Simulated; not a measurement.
The mean radii <r> (bohr) of the occupied orbitals of an atom or ion are listed with their occupations. All-electron calculation, non-relativistic Kohn-Sham, LDA (Slater exchange, VWN5 correlation), spin-polarised, spherical densities, point nucleus. Program: a radial shooting solver on a logarithmic mesh with Libxc functionals.

orbital  occ.      <r>
1s          2  0.01740
2s          2  0.07297
2p          6  0.06156
3s          2   0.1826
3p          6   0.1734
3d         10   0.1506
4s          2   0.3944
4p          6   0.3951
4d         10   0.3945
4f         14   0.3894
5s          2   0.8366
5p          6   0.8803
5d         10    1.004
6s          2    1.755

Name the element and its charge. Open shells, if any, are filled with parallel spins first.

Answer. Z = 87, francium, charge +7: Fr7+ in [Hg]. The 1s radius gives Z: for a bare nucleus <r> = 1.5/Z, 0.01724 bohr for Z = 87, and screening makes it slightly larger (0.01740 here). The occupations add up to 80, and the charge is Z minus that.

Timing: the run behind this took 1.9 s on one thread (processor not recorded).
